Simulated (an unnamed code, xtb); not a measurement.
One start, two levels: H8NSi3 (intended: SMILES [SiH2]N([SiH3])[SiH3]), reference geometry (rough xTB geometry).

```xyz
12

Si    -1.0381    -0.9763     1.3031
N     -0.1898    -0.0670     0.0773
Si     1.4222    -0.5155    -0.4022
Si    -0.9074     1.3587    -0.6186
H     -1.0160    -2.3978     0.9686
H     -0.4991    -0.6921     2.6336
H      1.3777    -1.0350    -1.7680
H      1.8693    -1.5457     0.5318
H      2.2934     0.6558    -0.3204
H     -0.3137     2.5632    -0.0277
H     -2.3396     1.2883    -0.3170
H     -0.6590     1.3634    -2.0607
```
Charge 0, spin multiplicity 2.

With GFN2-xTB (xtb) the first stationary point (minimum) lies 0.55 kcal/mol below the start; the intended bonds are there; point group C1.

Task: What does B3LYP (VWN5)/def2-TZVP, unrestricted in the unnamed code give from the same start?

Result: The same connectivity: the first stationary point (minimum) lies 4.30 kcal/mol below the start; the intended bonds are there; point group C1.
Bond lengths (Å): Si1–N2 1.746, Si1–H5 1.491, Si1–H6 1.490, N2–Si3 1.750, N2–Si4 1.749, Si3–H7 1.482, Si3–H8 1.482, Si3–H9 1.483, Si4–H10 1.483, Si4–H11 1.481, Si4–H12 1.482; angles (°): N2–Si1–H5 107.4, N2–Si1–H6 110.3, H5–Si1–H6 110.0, Si1–N2–Si3 119.6, Si1–N2–Si4 120.5, Si3–N2–Si4 119.9, N2–Si3–H7 110.5, N2–Si3–H8 111.4, N2–Si3–H9 107.9, H7–Si3–H8 108.5, H7–Si3–H9 109.4, H8–Si3–H9 109.1, N2–Si4–H10 110.7, N2–Si4–H11 108.0 (the first ones only). GFN2-xTB: This xTB method has no spin polarisation; the multiplicity only sets the occupations.
B3LYP (VWN5): <S²> = 0.75. Bonds are judged by distance (1.2 times the sum of covalent radii, 1.32 for bridging hydrogen, 1.5 where pieces are held stiffly; atoms across a flat four-ring of two O, N, S or halogen bridges, and doubly bridged s-block atoms, are not joined).
